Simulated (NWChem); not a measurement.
```
     SMILES  formula  geometry optimised at
-  --------  -------  ---------------------
A   O=S(F)F     SOF2          PBE0/def2-SVP
B      BrCl     BrCl          PBE0/def2-SVP
C  C1=CCCC1     C5H8          PBE0/def2-SVP
D   ClC(F)F   CHClF2          PBE0/def2-SVP
```

Task: Rank by dipole moment, lowest first, as NWChem gives it at B3LYP/def2-TZVP. Flexible species stand in one conformer each, which need not be the lowest.

Result: C (0.22 D), B (0.48 D), D (1.39 D), A (1.76 D)
